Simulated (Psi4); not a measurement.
C$_{4}$H$_{9}$NO, singlet, at a GFN2-xTB geometry. Base run: Psi4 1.11 with SVWN/6-31G.

Input for Psi4:
```
memory 2 GB

molecule {
0 1
  C    -1.67732196   -0.50074772   -0.65125544
  N    -0.57422778   -0.00792134    0.14175086
  C    -0.86869143    0.33280828    1.51208061
  C     0.67424499   -0.00386145   -0.38905005
  C     1.78455202    0.44966916    0.53412904
  O     0.88585823   -0.33651426   -1.53961564
  H    -2.44944444    0.26546260   -0.74932265
  H    -1.29193779   -0.75297076   -1.63723256
  H    -2.11223673   -1.39244003   -0.19336541
  H    -0.34513720    1.23939610    1.81400081
  H    -0.59346284   -0.47578459    2.19769932
  H    -1.93881019    0.51078421    1.60496050
  H     2.72960926    0.32720761    0.01256754
  H     1.66052237    1.49927813    0.79283406
  H     1.79692460   -0.14057928    1.44710246
}

set basis 6-31g

energy('svwn')
print_variables()
```

The base run was repeated with changes; each row names its change, and settings that it needs were set with it.

| change | ΔE vs base (mEh) | SCF cycles | grid points | basis functions |
|---|---|---|---|---|
| base | 0.000 | 10 | 316326 | 72 |
| dft_radial_points = 150 | 0.000 | 10 | 627435 | 72 |
| d_convergence = 1e-4 | 0.000 | 9 | 316326 | 72 |
| dft_radial_points = 50 | -0.001 | 10 | 214206 | 72 |
| df_basis_scf = cc-pvtz-jkfit | 0.046 | 10 | 316326 | 72 |
| dft_basis_tolerance = 1e-8 | 0.000 | 10 | 313535 | 72 |
| e_convergence = 1e-8 | 0.000 | 10 | 316326 | 72 |
| dft_spherical_points = 194 | -0.144 | 10 | 203362 | 72 |
| basis_guess = sto-3g | 0.000 | 9 | 316326 | 72 |
| scf_type = pk | 0.072 | 10 | 316326 | 72 |
| guess = core | 0.000 | 16 | 316326 | 72 |
| scf_type = dfdirj+link | 0.000 | 10 | 316326 | 72 |
| cholesky_tolerance = 1e-6 (with scf_type cd) | 0.070 | 10 | 316326 | 72 |
